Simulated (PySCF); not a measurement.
BH2O2, charge +1, multiplicity 1. Atoms are numbered in the order given.

```xyz
5

O      0.0750     1.2523    -0.0546
B      0.0000     0.0000     0.0224
O     -0.0750    -1.2523    -0.0546
H     -0.3773     1.9915     0.3811
H      0.3773    -1.9915     0.3811
```
Charge +1, spin multiplicity 1.

Coordinates come from a B3LYP-D3(BJ)/def2-TZVP optimisation. The multiplicity is an assumed one; other spin states were not compared. The isomer is the one that the SMILES or the coordinates give; other isomers of the formula were not compared. Other conformers were not sampled.

Computed with B3LYP/def2-TZVPD (PySCF).

ESP charges are fitted to the potential on shells at 1.4 to 2.0 van der Waals radii. Atomic charges (e):

| atom | meta-Löwdin | IAO | ESP fit |
|---|---|---|---|
| O1 | (withheld) | -0.42 | -0.36 |
| B2 | (withheld) | 0.89 | 0.76 |
| O3 | (withheld) | -0.42 | -0.36 |
| H4 | (withheld) | 0.47 | 0.49 |
| H5 | (withheld) | 0.47 | 0.49 |

Task: Some entries are withheld; supply them. (Estimate from the structure and the level; the computed values follow.)

Result: 
- O1, meta-Löwdin: -0.36
- B2, meta-Löwdin: 0.82
- O3, meta-Löwdin: -0.36
- H4, meta-Löwdin: 0.45
- H5, meta-Löwdin: 0.45
